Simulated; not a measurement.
Species: the europium ion Eu+. Configuration: [Xe] 4f7 6s1. Calculated with a radial shooting solver on a logarithmic mesh with Libxc functionals: Dirac Kohn-Sham, PBE, spin-unpolarised, spherical densities, finite nucleus; open shells are shared between the two j in proportion to 2j + 1; Fermi nuclear charge, rms radius 5.1115 fm.

Unscreened Slater integrals over Kohn-Sham orbitals (hartree). Large and small components are both included.

| integral | value |
|---|---|
| F0(6s1/2,6s1/2) | 0.23332 |
| F0(6s1/2,4f7/2) | 0.30212 |
| G3(6s1/2,4f7/2) | 0.013140 |
| F0(6s1/2,4f5/2) | 0.30251 |
| G3(6s1/2,4f5/2) | 0.012659 |
| F0(6s1/2,5p3/2) | 0.28921 |
| G1(6s1/2,5p3/2) | 0.024111 |
| F0(4f7/2,4f7/2) | 0.97576 |
| F2(4f7/2,4f7/2) | 0.44572 |
| F4(4f7/2,4f7/2) | 0.27636 |
| F6(4f7/2,4f7/2) | 0.19792 |
| F0(4f7/2,4f5/2) | 0.98413 |
| F2(4f7/2,4f5/2) | 0.45015 |
| F4(4f7/2,4f5/2) | 0.27921 |
| G2(4f7/2,4f5/2) | 0.44927 |
| G4(4f7/2,4f5/2) | 0.27869 |
| G6(4f7/2,4f5/2) | 0.19963 |
| F0(4f7/2,5p3/2) | 0.64260 |
| F2(4f7/2,5p3/2) | 0.22715 |
| G2(4f7/2,5p3/2) | 0.13042 |
| G4(4f7/2,5p3/2) | 0.097577 |
| F0(4f5/2,4f5/2) | 0.99264 |
| F2(4f5/2,4f5/2) | 0.45471 |
| F4(4f5/2,4f5/2) | 0.28216 |
| F0(4f5/2,5p3/2) | 0.64525 |
| F2(4f5/2,5p3/2) | 0.22586 |
| G2(4f5/2,5p3/2) | 0.12771 |
| G4(4f5/2,5p3/2) | 0.095903 |
| F0(5p3/2,5p3/2) | 0.54400 |
| F2(5p3/2,5p3/2) | 0.29196 |

The run behind this took 0.23 s of wall time on one thread (processor not recorded).
